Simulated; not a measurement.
Born–Oppenheimer molecular dynamics of C$_{5}$H$_{15}$Al (21 atoms, charge 0, multiplicity 1). It starts at the highest image of a converged band, a first-order saddle point between two minima.

These are results of an electronic-structure code, RKS PBE/6-31G*, not measurements.

- ensemble: NVE (velocity Verlet)
- time step: 0.5 fs
- steps asked: 200
- starting velocities drawn for: 300 K
- seed: 2160

Frames 1 fs apart, positions in Å, forces in eV/Å.

Velocities at 20 fs (Å/ps):

```
Al 0.18 -7.27 -7.67
C -0.78 4.39 14.63
H 1.23 26.05 13.50
H -18.13 12.70 28.14
H -10.37 -12.43 -29.95
C 2.27 3.55 1.38
H 7.27 2.03 -1.65
H -12.74 14.06 1.24
C -1.16 -1.44 0.70
H -2.16 36.51 0.82
H -3.78 -4.02 1.51
H 11.58 -8.59 -8.82
C 2.11 7.02 1.60
H -0.91 1.87 -7.26
H 0.59 10.01 -22.63
C 1.90 -3.29 3.03
H -4.70 7.26 13.88
H -15.70 7.72 -6.84
H 9.33 3.69 11.60
H -4.96 -2.47 -59.26
H -13.00 -21.68 16.61
```

```xyz
21
Properties=species:S:1:pos:R:3:forces:R:3 time_fs=20 energy_less_start_eV=-0.219 T=391
Al 0.144 -0.535 -0.095 -0.56 -0.63 -1.72
C -0.206 -0.381 2.198 0.88 -1.10 -1.42
H -1.206 -0.054 2.497 0.18 0.29 0.39
H 0.500 -0.773 2.962 -0.66 0.09 0.09
H 0.418 0.445 1.700 -0.89 -0.45 0.61
C 2.001 -0.307 -0.501 0.37 0.37 -1.42
H 2.611 -1.053 -0.033 0.73 -0.70 0.90
H 2.115 -0.628 -1.579 -0.39 0.31 0.36
C 2.541 1.108 -0.317 0.23 -1.74 2.14
H 3.543 1.224 -0.700 0.69 0.51 -0.21
H 1.841 1.780 -0.698 -1.05 1.77 -1.26
H 2.502 1.292 0.789 0.59 0.24 -0.35
C -1.391 0.395 -0.913 0.01 -0.28 -0.04
H -2.267 0.087 -0.328 -0.40 -0.47 0.01
H -1.460 1.460 -0.818 0.29 1.31 0.13
C -1.594 0.068 -2.410 0.81 -1.27 0.26
H -2.581 0.346 -2.713 -1.07 0.66 -0.54
H -0.846 0.540 -3.073 -0.10 0.13 0.14
H -1.561 -1.027 -2.645 0.22 0.31 0.31
H -0.151 -2.092 -0.186 -0.26 -0.68 0.10
H -0.408 -1.340 1.468 0.37 1.33 1.53
21
Properties=species:S:1:pos:R:3:forces:R:3 time_fs=21 energy_less_start_eV=-0.353 T=445
Al 0.144 -0.542 -0.103 -0.58 -0.65 -1.65
C -0.206 -0.377 2.212 0.42 -1.26 -1.64
H -1.204 -0.026 2.512 0.30 0.19 0.26
H 0.479 -0.760 2.990 -0.44 0.10 0.11
H 0.403 0.430 1.673 -0.74 -0.40 0.76
C 2.003 -0.303 -0.500 0.52 0.12 -1.16
H 2.621 -1.054 -0.031 0.54 -0.51 0.70
H 2.101 -0.613 -1.577 -0.32 0.20 0.21
C 2.540 1.106 -0.315 0.24 -1.19 1.58
H 3.544 1.263 -0.700 0.46 0.31 -0.18
H 1.832 1.785 -0.702 -0.79 1.46 -1.00
H 2.516 1.285 0.779 0.49 0.34 -0.01
C -1.389 0.402 -0.911 0.00 -0.07 -0.07
H -2.270 0.087 -0.335 -0.34 -0.37 0.03
H -1.458 1.476 -0.840 0.28 1.01 0.20
C -1.592 0.065 -2.407 0.35 -0.81 0.21
H -2.591 0.356 -2.701 -0.68 0.43 -0.44
H -0.863 0.549 -3.080 -0.01 0.11 0.14
H -1.551 -1.022 -2.632 0.17 0.06 0.20
H -0.157 -2.098 -0.244 -0.24 -0.62 0.16
H -0.419 -1.355 1.493 0.39 1.54 1.59
21
Properties=species:S:1:pos:R:3:forces:R:3 time_fs=22 energy_less_start_eV=-0.535 T=518
Al 0.144 -0.550 -0.112 -0.60 -0.76 -1.61
C -0.206 -0.374 2.225 -0.15 -1.30 -1.59
H -1.199 0.003 2.530 0.39 0.07 0.13
H 0.454 -0.746 3.020 -0.17 0.10 0.17
H 0.382 0.412 1.654 -0.47 -0.22 0.79
C 2.006 -0.299 -0.500 0.78 -0.28 -0.65
H 2.637 -1.060 -0.022 0.18 -0.12 0.35
H 2.083 -0.596 -1.572 -0.23 0.05 -0.02
C 2.539 1.103 -0.312 0.04 -0.15 0.64
H 3.549 1.304 -0.702 0.06 0.06 -0.09
H 1.816 1.803 -0.716 -0.12 0.72 -0.47
H 2.535 1.281 0.768 0.36 0.43 0.38
C -1.386 0.409 -0.909 -0.12 0.40 -0.04
H -2.276 0.083 -0.342 -0.18 -0.22 -0.01
H -1.454 1.502 -0.860 0.27 0.39 0.27
C -1.590 0.060 -2.403 -0.30 -0.17 0.11
H -2.607 0.370 -2.694 -0.07 0.10 -0.27
H -0.879 0.558 -3.084 0.08 0.08 0.14
H -1.539 -1.016 -2.617 0.11 -0.25 0.07
H -0.165 -2.109 -0.301 -0.20 -0.46 0.22
H -0.427 -1.356 1.532 0.34 1.53 1.47
21
Properties=species:S:1:pos:R:3:forces:R:3 time_fs=23 energy_less_start_eV=-0.639 T=560
Al 0.144 -0.558 -0.121 -0.61 -0.91 -1.59
C -0.207 -0.372 2.236 -0.67 -1.18 -1.19
H -1.190 0.033 2.549 0.42 -0.04 0.02
H 0.427 -0.731 3.051 0.09 0.12 0.22
H 0.356 0.392 1.641 -0.11 0.08 0.69
C 2.009 -0.296 -0.501 1.02 -0.66 -0.08
H 2.655 -1.067 -0.009 -0.19 0.27 -0.03
H 2.063 -0.578 -1.567 -0.12 -0.10 -0.27
C 2.538 1.099 -0.309 -0.11 0.96 -0.24
H 3.555 1.347 -0.705 -0.36 -0.23 0.01
H 1.799 1.827 -0.734 0.54 -0.06 0.09
H 2.558 1.281 0.762 0.22 0.48 0.65
C -1.384 0.416 -0.908 -0.28 0.86 0.00
H -2.284 0.077 -0.349 0.03 -0.03 -0.06
H -1.446 1.531 -0.877 0.24 -0.29 0.33
C -1.587 0.056 -2.400 -0.89 0.47 0.02
H -2.623 0.385 -2.689 0.50 -0.23 -0.11
H -0.894 0.568 -3.088 0.15 0.03 0.14
H -1.526 -1.013 -2.602 0.05 -0.51 -0.05
H -0.176 -2.125 -0.357 -0.14 -0.25 0.30
H -0.431 -1.341 1.585 0.21 1.21 1.16
21
Properties=species:S:1:pos:R:3:forces:R:3 time_fs=24 energy_less_start_eV=-0.633 T=558
Al 0.143 -0.566 -0.130 -0.60 -1.04 -1.58
C -0.207 -0.371 2.247 -0.98 -0.76 -0.37
H -1.177 0.062 2.568 0.36 -0.12 -0.07
H 0.401 -0.715 3.085 0.29 0.17 0.19
H 0.329 0.372 1.636 0.30 0.42 0.49
C 2.014 -0.293 -0.501 1.15 -0.94 0.38
H 2.670 -1.071 0.003 -0.46 0.56 -0.35
H 2.043 -0.561 -1.565 -0.01 -0.23 -0.45
C 2.537 1.097 -0.306 -0.14 1.88 -0.75
H 3.557 1.387 -0.708 -0.66 -0.51 0.07
H 1.787 1.852 -0.752 0.96 -0.63 0.52
H 2.582 1.286 0.761 0.08 0.48 0.70
C -1.383 0.424 -0.906 -0.42 1.15 0.02
H -2.291 0.071 -0.357 0.22 0.15 -0.10
H -1.437 1.558 -0.891 0.19 -0.81 0.40
C -1.586 0.051 -2.397 -1.24 0.91 -0.06
H -2.635 0.398 -2.686 0.88 -0.50 0.00
H -0.908 0.579 -3.090 0.20 -0.04 0.16
H -1.512 -1.015 -2.587 0.00 -0.60 -0.13
H -0.188 -2.143 -0.409 -0.08 -0.02 0.37
H -0.433 -1.316 1.649 -0.03 0.47 0.57
21
Properties=species:S:1:pos:R:3:forces:R:3 time_fs=25 energy_less_start_eV=-0.549 T=524
Al 0.142 -0.575 -0.141 -0.59 -1.13 -1.57
C -0.209 -0.371 2.257 -0.96 0.15 0.81
H -1.161 0.090 2.586 0.21 -0.17 -0.12
H 0.378 -0.697 3.120 0.42 0.25 0.07
H 0.304 0.356 1.635 0.67 0.71 0.25
C 2.019 -0.290 -0.502 1.12 -1.07 0.60
H 2.682 -1.071 0.011 -0.59 0.67 -0.55
H 2.022 -0.546 -1.568 0.09 -0.30 -0.48
C 2.536 1.096 -0.304 -0.07 2.53 -0.82
H 3.554 1.422 -0.710 -0.77 -0.74 0.08
H 1.784 1.870 -0.764 1.12 -0.96 0.80
H 2.607 1.295 0.767 -0.07 0.41 0.48
C -1.381 0.433 -0.905 -0.49 1.20 0.00
H -2.296 0.067 -0.365 0.35 0.31 -0.09
H -1.425 1.577 -0.902 0.13 -1.08 0.46
C -1.585 0.048 -2.393 -1.31 1.07 -0.14
H -2.639 0.407 -2.682 1.00 -0.67 0.05
H -0.920 0.589 -3.091 0.24 -0.12 0.17
H -1.498 -1.022 -2.573 -0.06 -0.47 -0.17
H -0.200 -2.162 -0.458 -0.02 0.18 0.45
H -0.436 -1.286 1.718 -0.39 -0.77 -0.27
21
Properties=species:S:1:pos:R:3:forces:R:3 time_fs=26 energy_less_start_eV=-0.446 T=483
Al 0.141 -0.584 -0.151 -0.57 -1.16 -1.53
C -0.211 -0.371 2.268 -0.62 1.36 1.98
H -1.143 0.117 2.603 0.00 -0.17 -0.13
H 0.358 -0.676 3.155 0.47 0.34 -0.12
H 0.287 0.348 1.636 0.89 0.81 0.07
C 2.025 -0.289 -0.502 0.92 -1.04 0.54
H 2.687 -1.064 0.015 -0.56 0.60 -0.63
H 2.001 -0.534 -1.575 0.19 -0.31 -0.34
C 2.535 1.097 -0.302 0.04 2.88 -0.53
H 3.543 1.450 -0.711 -0.68 -0.89 0.03
H 1.791 1.880 -0.769 1.02 -1.04 0.91
H 2.632 1.308 0.778 -0.23 0.27 0.10
C -1.380 0.442 -0.903 -0.47 1.00 -0.04
H -2.299 0.065 -0.374 0.39 0.41 -0.03
H -1.413 1.585 -0.908 0.07 -1.08 0.49
C -1.586 0.045 -2.390 -1.11 0.96 -0.18
H -2.633 0.408 -2.678 0.86 -0.74 0.04
H -0.930 0.598 -3.090 0.27 -0.21 0.18
H -1.486 -1.034 -2.561 -0.12 -0.17 -0.17
H -0.213 -2.179 -0.502 0.03 0.34 0.52
H -0.443 -1.264 1.785 -0.80 -2.18 -1.14
21
Properties=species:S:1:pos:R:3:forces:R:3 time_fs=27 energy_less_start_eV=-0.426 T=475
Al 0.140 -0.593 -0.163 -0.54 -1.14 -1.48
C -0.214 -0.369 2.280 -0.24 2.05 2.52
H -1.125 0.142 2.619 -0.25 -0.13 -0.12
H 0.344 -0.653 3.190 0.49 0.38 -0.32
H 0.277 0.346 1.639 0.93 0.65 0.02
C 2.032 -0.288 -0.501 0.56 -0.83 0.25
H 2.688 -1.051 0.013 -0.37 0.36 -0.57
H 1.983 -0.525 -1.584 0.30 -0.27 -0.07
C 2.534 1.101 -0.300 0.17 2.87 -0.05
H 3.525 1.469 -0.712 -0.40 -0.95 -0.07
H 1.808 1.880 -0.766 0.70 -0.89 0.86
H 2.654 1.323 0.789 -0.36 0.12 -0.29
C -1.379 0.453 -0.902 -0.35 0.56 -0.12
H -2.297 0.067 -0.384 0.33 0.45 0.07
H -1.400 1.584 -0.909 0.01 -0.79 0.50
C -1.587 0.044 -2.387 -0.66 0.67 -0.17
H -2.619 0.403 -2.674 0.47 -0.69 -0.04
H -0.937 0.605 -3.087 0.30 -0.28 0.17
H -1.474 -1.047 -2.550 -0.18 0.20 -0.15
H -0.226 -2.192 -0.541 0.07 0.45 0.56
H -0.457 -1.263 1.841 -0.99 -2.81 -1.51
21
Properties=species:S:1:pos:R:3:forces:R:3 time_fs=28 energy_less_start_eV=-0.514 T=510
Al 0.139 -0.603 -0.175 -0.51 -1.07 -1.40
C -0.217 -0.366 2.295 -0.10 1.58 2.17
H -1.110 0.166 2.634 -0.48 -0.08 -0.11
H 0.334 -0.626 3.221 0.49 0.36 -0.48
H 0.277 0.351 1.641 0.81 0.30 0.11
C 2.039 -0.288 -0.501 0.05 -0.44 -0.18
H 2.685 -1.035 0.005 -0.03 -0.05 -0.37
H 1.968 -0.519 -1.595 0.40 -0.21 0.22
C 2.533 1.106 -0.299 0.35 2.44 0.53
H 3.504 1.480 -0.714 0.04 -0.91 -0.22
H 1.832 1.871 -0.754 0.15 -0.47 0.64
H 2.673 1.340 0.798 -0.46 -0.01 -0.57
C -1.379 0.464 -0.901 -0.16 -0.09 -0.22
H -2.292 0.073 -0.393 0.18 0.44 0.22
H -1.386 1.575 -0.905 -0.03 -0.25 0.48
C -1.589 0.042 -2.384 -0.02 0.33 -0.07
H -2.600 0.392 -2.670 -0.12 -0.53 -0.17
H -0.941 0.609 -3.082 0.32 -0.33 0.15
H -1.464 -1.058 -2.541 -0.21 0.51 -0.12
H -0.237 -2.201 -0.575 0.10 0.50 0.59
H -0.480 -1.287 1.883 -0.77 -2.02 -1.19
21
Properties=species:S:1:pos:R:3:forces:R:3 time_fs=29 energy_less_start_eV=-0.569 T=532
Al 0.137 -0.613 -0.187 -0.47 -0.96 -1.30
C -0.220 -0.361 2.311 -0.21 0.48 1.40
H -1.099 0.189 2.648 -0.62 -0.06 -0.11
H 0.328 -0.596 3.248 0.49 0.28 -0.57
H 0.284 0.359 1.645 0.58 -0.14 0.27
C 2.046 -0.289 -0.500 -0.54 0.09 -0.62
H 2.682 -1.020 -0.006 0.39 -0.53 -0.10
H 1.956 -0.515 -1.604 0.48 -0.16 0.45
C 2.533 1.114 -0.297 0.61 1.60 1.11
H 3.483 1.482 -0.718 0.54 -0.79 -0.38
H 1.857 1.858 -0.736 -0.59 0.19 0.25
H 2.688 1.357 0.801 -0.51 -0.12 -0.68
C -1.379 0.475 -0.899 0.06 -0.85 -0.33
H -2.286 0.084 -0.400 -0.02 0.38 0.38
H -1.373 1.564 -0.897 -0.05 0.44 0.44
C -1.591 0.041 -2.381 0.68 0.05 0.08
H -2.583 0.375 -2.668 -0.78 -0.32 -0.33
H -0.943 0.610 -3.077 0.33 -0.34 0.11
H -1.456 -1.065 -2.533 -0.22 0.67 -0.09
H -0.248 -2.206 -0.604 0.12 0.50 0.59
H -0.510 -1.330 1.914 -0.26 -0.43 -0.56
```

Of the whole run (100 fs, mean temperature of the second half 527 K): The conserved energy stayed within 0.23 meV per atom of its start (net change 0.077 meV per atom), so the integration is sound. The kinetic energy rose, since the run started high on the potential surface and went downhill. It ends in pieces (C4H11Al + CH4), so much of that is their flight and rotation, not heat. A run of 0.1 ps of so small a system gives no equilibrium averages. The orbitals stay closed-shell, which can raise the energy where a bond breaks towards radicals; this wasn't checked here.

Time of the run: 6.5 min on 4 threads of Arm Neoverse V2, with other jobs on the host, peak memory 0.2 GiB.
